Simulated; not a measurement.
A geometry relaxed with PBE0-D3(BJ)/def2-TZVP, charge 0, multiplicity 3:

```xyz
9

Si     2.0419     0.2704     0.5218
Ge    -0.0335     1.0129    -0.3447
Si    -2.0419    -0.2268    -0.5412
H      1.8637    -0.3287     1.8730
H      2.9401     1.4493     0.6246
H      2.6709    -0.7408    -0.3711
H     -3.0925     0.6899    -1.0540
H     -2.4649    -0.7633     0.7815
H     -1.8838    -1.3628    -1.4900
```

Task: Write the SMILES and the bond lengths and angles.

Result: `[SiH3][Ge][SiH3]`
Bond lengths (Å): Si1–Ge2 2.368, Si1–H4 1.489, Si1–H5 1.486, Si1–H6 1.488, Ge2–Si3 2.368, Si3–H7 1.486, Si3–H8 1.489, Si3–H9 1.489. Angles (°): Ge2–Si1–H4 110.7, Ge2–Si1–H5 107.8, Ge2–Si1–H6 111.3, H4–Si1–H5 109.2, H4–Si1–H6 108.8, H5–Si1–H6 109.0, Si1–Ge2–Si3 127.5, Ge2–Si3–H7 107.8, Ge2–Si3–H8 110.8, Ge2–Si3–H9 111.2, H7–Si3–H8 109.2, H7–Si3–H9 109.0, H8–Si3–H9 108.8.
